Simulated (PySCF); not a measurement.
B$_{2}$Cl$_{4}$, triplet, at a GFN2-xTB geometry (a higher spin typed on purpose: for a closed-shell molecule this is an excited state). Base run: DF-PBE0/cc-pVDZ run with PySCF.

Input for PySCF:
```python
from pyscf import gto, scf, dft

mol = gto.M(
    atom='''
Cl   -1.539468   -1.666781   -0.108212
B    -0.800127   -0.077470   -0.064743
Cl   -1.826157    1.340912   -0.164120
B     0.800127    0.077470    0.064743
Cl    1.826157   -1.340912    0.164120
Cl    1.539468    1.666781    0.108212
''',
    basis='cc-pvdz',
    charge=0,
    spin=2,
    verbose=4,
)

mf = dft.UKS(mol)
mf.xc = 'pbe0'
mf = mf.density_fit(auxbasis='def2-universal-jkfit')
mf.kernel()
```

Variants of this job, named by their change:

| change | ΔE vs base (eV) | <S^2> | SCF cycles |
|---|---|---|---|
| base | 0.00 | 2.004 | 10 |
| charge = 1; multiplicity = 4; reference = restricted open-shell | 10.94 | 3.750 | 10 |
| charge = 0; multiplicity = 7; reference = restricted open-shell | 17.05 | 12.000 | 16 |
| charge = 0; multiplicity = 1 | -3.19 | 0.000 | 8 |
| charge = 0; multiplicity = 7 | 16.95 | 12.011 | 15 |
| charge = 1; multiplicity = 2 | 7.68 | 0.753 | 11 |
| charge = 0; multiplicity = 5 | 7.24 | 6.011 | 10 |
| reference = restricted open-shell | 0.04 | 2.000 | 11 |
| charge = -1; multiplicity = 2 | -4.84 | 0.753 | 9 |
| charge = 2; multiplicity = 3 | 23.91 | 2.008 | 10 |
| charge = 1; multiplicity = 2; reference = restricted open-shell | 7.75 | 0.750 | 10 |
| charge = 1; multiplicity = 4 | 10.87 | 3.758 | 10 |
| charge = 0; multiplicity = 5; reference = restricted open-shell | 7.34 | 6.000 | 9 |
| charge = -1; multiplicity = 2; reference = restricted open-shell | -4.82 | 0.750 | 8 |

Open shells are given as the SCF converged; they aren't shown to be the lowest states, and a large step between rows can be another state.

All states are at the same geometry, so the differences are vertical. Another spin state of an ion may lie lower. Anions depend strongly on diffuse functions, and one that lies above the neutral species isn't bound at this level. A row whose <S^2> is well above S(S+1) is a mixture of spin states.
